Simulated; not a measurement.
Reaction (formal exchange of groups at the Si–F bond): `F[SiH]([SiH3])Cl` + `BC` → `CB[SiH]([SiH3])Cl` + H–F

Gas-phase electronic energies from the program, PBE0-D4/def2-TZVP geometries. CCSD(T)/CBS adds triple-zeta CCSD(T) − MP2 to the extrapolated MP2 energy (def2 sets, frozen cores). This one scheme is used for every species. Functionals use def2-TZVPP. B3LYP here is the variant with VWN-RPA as its local correlation; programs differ in this. One conformer a species, not always the lowest.

```json
{"level": "r2SCAN-D4", "ΔE (kcal/mol)": "33.2", "difference from CCSD(T)/CBS": "0.3"}
{"level": "B3LYP-D4", "ΔE (kcal/mol)": "33.8", "difference from CCSD(T)/CBS": "0.9"}
{"level": "ωB97X-V", "ΔE (kcal/mol)": "34.2", "difference from CCSD(T)/CBS": "1.3"}
{"level": "B2PLYP", "ΔE (kcal/mol)": "36.0", "difference from CCSD(T)/CBS": "3.1"}
{"level": "PBE", "ΔE (kcal/mol)": "30.1", "difference from CCSD(T)/CBS": "-2.8"}
{"level": "r2SCAN", "ΔE (kcal/mol)": "33.8", "difference from CCSD(T)/CBS": "0.9"}
{"level": "SCS-MP2/def2-TZVPP", "ΔE (kcal/mol)": "35.7", "difference from CCSD(T)/CBS": "2.8"}
{"level": "CCSD(T)/def2-TZVPP", "ΔE (kcal/mol)": "32.9", "difference from CCSD(T)/CBS": "0.0"}
{"level": "MP2/CBS(def2)", "ΔE (kcal/mol)": "33.7", "difference from CCSD(T)/CBS": "0.8"}
{"level": "CCSD/CBS(def2)", "ΔE (kcal/mol)": "34.0", "difference from CCSD(T)/CBS": "1.1"}
{"level": "CCSD(T)/CBS", "ΔE (kcal/mol)": "32.9", "difference from CCSD(T)/CBS": "0"}
```

Largest T1 diagnostic among the species: 0.012.

The D4 term adds −2.7 kcal/mol with B3LYP and −1.6 kcal/mol with PBE0; it sums over pairs of atoms, weighted by their polarisabilities, and B3LYP, whose exchange is more repulsive, gets the larger term. In def2-TZVPP, CCSD(T) changes the Hartree–Fock value by −8.6 kcal/mol (the triples alone add −1.2 kcal/mol) and MP2 changes it by −7.8 kcal/mol.

CCSD(T)/CBS has its own doubt, a few kJ/mol and more with outer-core shells, so smaller differences from it don't rank the levels.

Wall times of runs on species here (2 to 13 atoms): PBE0-D4/def2-TZVPP single point (4 runs), 0.15 to 4.8 s each on 2 to 4 threads; r2SCAN-D4/def2-TZVPP single point (4 runs), 0.5 to 7.5 s each on 2 to 4 threads; B3LYP-D4/def2-TZVPP single point (4 runs), 0.25 to 7.5 s each on 2 to 4 threads; PBE0-D4/def2-TZVP relaxation (4 runs), 0.76 to 48 s each on 2 to 4 threads; PBE0-D4/def2-TZVP vibrational analysis (3 runs), 1.2 s to 2.4 min each on 2 threads; CCSD(T)/def2-TZVPP single point (4 runs), 0.25 s to 4.5 min each on 2 to 4 threads. The processor was Arm Neoverse V1 (where recorded). Some hosts were shared, and the program was a development build.
